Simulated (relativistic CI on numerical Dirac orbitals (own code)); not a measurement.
# What each ingredient does to the levels of Rg CII

Base calculation: Dirac-Coulomb-Breit CI, separate exchange-only KLI orbitals for each configuration, model QED, unscaled Slater integrals.

Configurations in the expansion (outside the closed core 1s2): 2s2 2p6, 2s2 2p5 3s, 2s2 2p5 3p, 2s2 2p5 3d, 2s 2p6 3s, 2s2 2p5 4s, 2s 2p6 3p, 2s2 2p5 4p, 2s2 2p4 3s2, 2s2 2p5 4d, 2s2 2p5 4f, 2s 2p6 3d, 2s2 2p4 3s 3p, 2s2 2p4 3s 3d, 2s2 2p4 3p2, 2s2 2p4 3p 3d. Levels of other configurations are missing.

Variants: (1) configuration mixing switched off; (2) one mean potential for all configurations. Shifts of the energy above 2s2 2p6 1S_0, in eV, for the lowest level and the first level of each name with at least 55 % of one term (blank where a level changes its place among those of its configuration and J or its character, or is not in the variant):

| Level | Base | Δ(1) | Δ(2) |
| --- | --- | --- | --- |
| 2s2 2p6 1S_0 | 0.0 | 0.0 | 0.0 |
| 2s2 2p5 3s 3P°_2 | 17973.4 | -0.6 | -5.7 |
| 2s2 2p5 3s 1P°_1 | 17990.2 | -0.5 | -5.7 |
| 2s2 2p5 3p 3D_3 | 21216.3 | -1.4 | -5.4 |
| 2s2 2p5 3p 1P_1 | 21218.9 | -1.2 | -5.4 |
| 2s2 2p5 3p 3P_2 | 21242.0 | -1.5 | -5.4 |
| 2s2 2p5 3p 1S_0 | 21348.1 | -0.1 | -3.5 |
| 2s2 2p5 3d 3P°_0 | 21486.5 | -0.8 | -6.4 |
| 2s2 2p5 3d 3P°_1 | 21499.4 | -0.9 | -6.3 |
| 2s2 2p5 3d 3F°_4 | 22039.8 | -1.4 | -6.3 |
| 2s2 2p5 3d 3D°_3 | 22071.1 | -1.3 | -6.3 |
| 2s2 2p5 3d 1P°_1 | 22113.2 | -1.1 | -6.2 |
| 2s2 2p5 4s 3P°_2 | 27399.4 | -3.3 | -7.5 |
| 2s2 2p5 4s 1P°_1 | 27404.9 | -3.3 | -7.5 |
| 2s2 2p5 3s 3P°_0 | 28439.7 | -1.1 | -4.7 |
| 2s2 2p5 3s 3P°_1 | 28440.6 | -2.0 | -4.7 |
| 2s2 2p5 3p 3D_1 | 28696.4 | -1.9 | -4.8 |
| 2s2 2p5 4p 3D_3 | 28719.6 | -3.3 | -7.2 |
| 2s2 2p5 4p 3P_2 | 28729.4 | -3.4 | -7.3 |
| 2s2 2p5 4d 3P°_0 | 28821.9 | -3.2 | -7.8 |
| 2s2 2p5 4d 3P°_1 | 28826.4 | -3.3 | -7.7 |
| 2s2 2p5 4d 3F°_4 | 29060.7 | -3.3 | -7.7 |

At this charge energies of transitions that change n are usually good to better than 1 %, and those within a shell (Δn = 0) to a few per cent.

Ionisation energy from the two ground configurations alone: base 38146.4 eV.

LS names give the leading component of a level, which can be under half, so a name can repeat, a term be missing and a line seem to break the LS rules.

Run times: 3 timed runs behind this needed 0.76 to 1.1 s of wall time each, on one thread (processor not recorded).
